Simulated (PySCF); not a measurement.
AlCl₂H₃S, neutral, multiplicity 1. Atoms are numbered in the order given.

```xyz
7

Al     0.7250    -0.3748     0.0000
H      2.2934    -0.2547     0.0000
Cl    -0.2740    -0.9303     1.7958
Cl    -0.2740    -0.9303    -1.7958
S     -0.0334     2.0666     0.0000
H     -0.9339     1.8460     0.9857
H     -0.9339     1.8460    -0.9857
```
Charge 0, spin multiplicity 1.

Geometry: PBE0-D3(BJ)/def2-SVP.

These are B3LYP/pcSseg-1 (PySCF) values and carry that method's errors.

GIAO shieldings, no solvent; atoms alike by connectivity are averaged. δ = σ(ref) − σ: ¹H against TMS (σ = 31.68 ppm); ³⁵Cl against HCl (σ = 933.3 ppm); ³³S against H2S (σ = 695.8 ppm), references at their B3LYP-D3(BJ)/def2-TZVP geometries, non-relativistic (without spin–orbit terms, shifts of atoms bonded to Cl or Br come out too high).

Computed chemical shifts:
| nucleus | atoms | count | δ (ppm) |
|---|---|---|---|
| ¹H | H2 | 1 | 4.76 |
| ¹H | H6, H7 | 2 | 3.35 |
| ³⁵Cl | Cl3, Cl4 | 2 | 43.2 |
| ³³S | S5 | 1 | 112.2 |
